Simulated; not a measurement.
A nudged elastic band was laid between two geometries of C4H11Ga + FH (18 atoms, charge 0, multiplicity 1).

Computed with an electronic-structure code, RKS PBE/def2-SVP.

```yaml
movable_images: 7
climbing_image: yes
spring: 5.0 eV/Å²
optimiser: quadratic models (default)
start_path: through a guess of the saddle point
force_threshold: 0.05 eV/Å
iteration_limit: 60
end_points: relaxed
```

Image 0:

```xyz
18
Properties=species:S:1:pos:R:3
Ga 0.207 0.407 0.200
C 0.502 0.675 2.209
H 0.761 -0.241 2.808
H 1.452 1.253 2.278
C -0.647 1.425 2.899
H -0.437 1.651 3.967
H -0.852 2.393 2.397
H -1.596 0.850 2.862
C 1.778 0.209 -1.003
H 1.467 -0.432 -1.857
H 1.959 1.213 -1.450
C 3.054 -0.330 -0.345
H 3.904 -0.398 -1.059
H 3.392 0.314 0.495
H 2.902 -1.347 0.072
H -1.259 0.755 -0.302
F -0.078 -1.784 0.939
H 0.152 -1.248 1.706
```

Image 8:

```xyz
18
Properties=species:S:1:pos:R:3
Ga -0.115 0.169 -0.494
C 0.070 -0.261 3.289
H -0.611 -0.158 4.159
H 1.053 -0.598 3.675
C 0.187 1.057 2.527
H 0.605 1.878 3.147
H 0.884 0.968 1.658
H -0.795 1.406 2.147
C 1.730 -0.068 -1.186
H 1.884 -1.165 -1.262
H 1.719 0.324 -2.227
C 2.861 0.588 -0.382
H 3.848 0.427 -0.865
H 2.728 1.686 -0.283
H 2.936 0.173 0.645
H -1.206 1.299 -0.644
F -0.785 -1.303 0.283
H -0.333 -1.056 2.631
```

(1) Which bonds break or form, and what moves?

(2) What energy profile does the band end with?

(3) What is the geometry of the highest image?

## Answers

(1) Bonds broken: Ga1–C2, F17–H18. Bonds formed: Ga1–F17, C2–H18. C4H11Ga + FH becomes C2H6 + C2H6FGa.

(2) The forces met the threshold. The highest image is number 4 of 0 to 8, 3.2 kcal/mol above the first end and 31.3 kcal/mol above the last; the last end lies 28.1 kcal/mol below the first. A structure lower than the last end lies on the path between it and the top, so the climb from that side starts below the end, which may itself be a saddle point or a shallow side well. A vibrational analysis at the climbing image gives one clearly imaginary mode, 228i cm⁻¹: a first-order saddle point. The orbitals stay closed-shell, which can raise the energy where a bond breaks towards radicals; this wasn't checked here.

```csv
image,path coordinate (Å),energy (kcal/mol),Ga1–C2 (Å),F17–H18 (Å),Ga1–F17 (Å)
0,0.00,0.0,2.05,0.96,2.33
1,1.13,0.3,2.05,0.96,2.32
2,2.26,0.5,2.04,0.96,2.33
3,3.39,1.2,2.04,0.95,2.35
4,4.53,3.2,2.04,0.96,2.34
5,6.50,-23.6,3.08,2.21,1.80
6,8.48,-26.7,3.50,2.33,1.80
7,10.46,-28.5,3.83,2.41,1.80
8,12.44,-28.1,3.81,2.40,1.79
```

(3) 
```xyz
18
Properties=species:S:1:pos:R:3
Ga 0.089 0.180 0.227
C 0.246 0.246 2.257
H -0.358 -0.551 2.768
H 1.298 0.067 2.569
C -0.244 1.603 2.796
H -0.178 1.674 3.903
H 0.360 2.440 2.388
H -1.300 1.802 2.516
C 1.711 0.259 -0.925
H 1.559 -0.516 -1.708
H 1.639 1.220 -1.480
C 3.085 0.107 -0.238
H 3.662 -0.748 -0.646
H 3.719 1.008 -0.375
H 3.018 -0.058 0.858
H -1.368 0.441 -0.355
F -0.129 -2.105 0.698
H -0.148 -1.704 1.565
```

Run time: 9.4 min on 4 threads of Arm Neoverse N1 (shared host), peak memory 0.25 GiB.
